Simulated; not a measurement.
Gas-phase electronic energies from the program, PBE0-D4/def2-TZVP geometries. CCSD(T)/CBS adds triple-zeta CCSD(T) − MP2 to the extrapolated MP2 energy (def2 sets, frozen cores). This one scheme is used for every species. Each species was taken in one conformer, which may not be the lowest.

Consider the formal exchange of groups at a C–C bond: `[SiH3]CC[SiH2]Cl` + `BC` → `BCC[SiH2]Cl` + `C[SiH3]`.

```tsv
level	ΔE (kJ/mol)
CCSD/def2-TZVPP	-6.5
CCSD/CBS(def2)	-6.5
```

Problem. What does CCSD(T)/CBS give? (An estimate is asked.)

Solution. The program gave: -5.6 kJ/mol. The listed levels differ from it by -0.9, -0.9 kJ/mol.

Largest T1 diagnostic among the species: 0.010.

In def2-TZVPP, CCSD(T) changes the Hartree–Fock value by +5.8 kJ/mol (the triples alone add +0.9 kJ/mol) and MP2 changes it by +6.3 kJ/mol. The D4 term adds +6.5 kJ/mol with B3LYP and +3.7 kJ/mol with PBE0; it sums over pairs of atoms, weighted by their polarisabilities, and B3LYP, whose exchange is more repulsive, gets the larger term.

B3LYP here is the variant with VWN-RPA as its local correlation; programs differ in this.

CCSD(T)/CBS has its own doubt, a few kJ/mol and more with outer-core shells, so smaller differences from it don't rank the levels.

Wall-clock times of runs on species here: PBE0-D4/def2-TZVP vibrational analysis (3 runs), 18 s to 8.7 min each. They ran on 2 to 4 threads of Arm Neoverse V2 (where recorded). Some shared hosts; development build.
